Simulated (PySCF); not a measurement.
C6H12O (SMILES CC(=O)CC(C)C), singlet, at a GFN2-xTB geometry.

PySCF was given this input:
```python
from pyscf import gto, scf, cc

mol = gto.Mole()
mol.atom = '''
    C    -2.11392492   -1.45666873    0.26934738
    C    -1.12502968   -0.30083238    0.39001541
    C    -1.70521148    0.96944491   -0.22635415
    C     0.20129662   -0.65837850   -0.28752660
    C     1.32263919    0.29941117    0.05625589
    C     2.45017017    0.31437968   -0.94784239
    O     1.32845575    0.98274039    1.04769023
    H    -1.72212327   -2.35427700    0.74302643
    H    -3.05529720   -1.20108297    0.74961685
    H    -2.31394092   -1.67876989   -0.77742101
    H    -0.92120223   -0.11147153    1.44851876
    H    -1.91151014    0.82139937   -1.28531654
    H    -2.63416952    1.24146998    0.26881751
    H    -1.00695399    1.79564356   -0.11852529
    H     0.07778045   -0.70754014   -1.37111552
    H     0.52894020   -1.64668954    0.05045123
    H     3.31498472    0.82861918   -0.53725568
    H     2.11668478    0.84481241   -1.83842447
    H     2.71952197   -0.69817327   -1.23726761
'''
mol.basis = 'sto-3g'
mol.verbose = 4
mol.build()

mf = scf.RHF(mol)
mf.kernel()

mycc = cc.CCSD(mf)
mycc.diis_space = 3
mycc.kernel()
print('E(CCSD) = %.10f' % mycc.e_tot)
```

**Question.** Estimate the total energy that CCSD/STO-3G (PySCF) returns for this input.

**Answer.** -305.7436 Eh

**Question.** Give the T1 diagnostic at the level CCSD/STO-3G.

**Answer.** 0.006

**Question.** What is the computed number of basis functions (CCSD/STO-3G)?

**Answer.** 47

**Question.** Give the SCF-reference HOMO-LUMO gap at the level CCSD/STO-3G.

**Answer.** 16.87 eV

**Question.** Estimate the coupled-cluster correlation energy (without the perturbative part) that CCSD/STO-3G returns for this input.

**Answer.** -0.4717 Eh

**Question.** Give the SCF-reference dipole moment at the level CCSD/STO-3G.

**Answer.** 1.80 D
